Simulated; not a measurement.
All-electron atom: No73+ in [Ar] 3d10 4s1. Calculated with a radial shooting solver on a logarithmic mesh with Libxc functionals: scalar-relativistic Kohn-Sham, PBE, spin-unpolarised, spherical densities, point nucleus.

Normalised radial functions P(r) = r R(r), r in bohr:

```
   r/bohr * 2s (the largest magnitude, 4.68, reaches the edge; | marks zero)
 0.001585                             |           *
 0.001999                             |            *
 0.002521                             |             *
 0.003179                             |              *
 0.004009                             |              *
 0.005056                             |              *
 0.006377                             |             *
 0.008042                             |          *
  0.01014                             |      *
  0.01289                             | *
  0.01626                        *    |
   0.0205                *            |
  0.02586         *                   |
  0.03261    *                        |
  0.04113  *                          |
  0.05186    *                        |
  0.06541          *                  |
  0.08249                 *           |
   0.1049                       *     |
   0.1322                           * |
   0.1668                            *|
   0.2103                             *
   0.2652                             *
   0.3345                             *
   0.4218                             *
    0.532                             *
   0.6709                             *
```

2s: eigenvalue -34360 eV, 1 radial node at r = 0.0137 bohr, <r> = 0.0485 bohr, 90 % of the charge inside 0.0761 bohr.

The calculation behind this needed 0.09 s on one thread (processor not recorded).
